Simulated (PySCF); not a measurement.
This PySCF input asks for the NMR shieldings of SMILES C=C(C)[S][GeH3], C$_{3}$H$_{8}$GeS; the geometry comes from GFN2-xTB.

```python
import basis_set_exchange as bse
import numpy as np
from pyscf import gto, dft
from pyscf.prop import nmr

atoms = """
C    -0.518436    0.749420    0.969753
C    -0.745931   -0.029811   -0.074699
C    -2.105754   -0.482910   -0.497380
S     0.521732   -0.669047   -1.151434
Ge    2.419405   -0.072180   -0.211696
H    -1.336010    1.100566    1.577016
H     0.469224    1.073837    1.260872
H    -2.176963   -1.566900   -0.417970
H    -2.281439   -0.216195   -1.538231
H    -2.872696   -0.027989    0.124037
H     2.603319    1.419441   -0.182421
H     3.485083   -0.679182   -1.066155
H     2.534079   -0.598564    1.190579
"""
names = dict.fromkeys(["C", "S", "Ge", "H"], "pcSseg-1")
basis = {el: gto.basis.parse(bse.get_basis(n, elements=[el], fmt="nwchem")) for el, n in names.items()}
mol = gto.M(atom=atoms, basis=basis, charge=0, verbose=0)
mf = dft.RKS(mol, xc="PBE0")
mf.grids.level = 2
mf.grids.alignment = dft.numint.BLKSIZE   # the property module wants whole blocks of grid points
mf.conv_tol = 1e-9
mf.kernel()

calc = nmr.RKS(mf)   # GIAO
C = mf.mo_coeff
Co = C[:, mf.mo_occ > 0]
resp = mf.gen_response(singlet=True, hermi=2)
def vind(x):   # induced exchange potential for any number of trial vectors
    d = np.einsum("pi,xij,qj->xpq", C, 2 * x.reshape(-1, C.shape[1], Co.shape[1]), Co, optimize=True)
    return np.einsum("xpq,pi,qj->xij", resp(d - d.transpose(0, 2, 1)), C, Co, optimize=True).ravel()
mo1, _ = nmr.rhf.solve_mo1(calc, with_cphf=vind)
sigma = calc.kernel(mo1)
for i, s in enumerate(sigma):   # ppm
    print("%2d %-2s %9.2f" % (i, mol.atom_pure_symbol(i), np.trace(s) / 3))
```

Task: Give the expected output.

Result: 
```
 0 C      72.30
 1 C      34.79
 2 C     158.30
 3 S     582.90
 4 Ge   1524.30
 5 H      26.33
 6 H      26.99
 7 H      29.50
 8 H      29.58
 9 H      29.64
10 H      27.22
11 H      27.52
12 H      27.29
```

These numbers come from an equivalent density-fitted implementation of the same equations, which agrees with the script to about 0.01 ppm for H and up to a few tenths of a ppm for heavy atoms, so last digits may differ.

Relativistic effects, spin–orbit coupling among them, are left out; they matter for Ge and for the light atoms bonded to it.

Size and cost of the density-fitted run: 156 basis functions, 21 s wall time on 1 thread of an Arm Neoverse V1, shared host; peak memory 0.81 GiB.
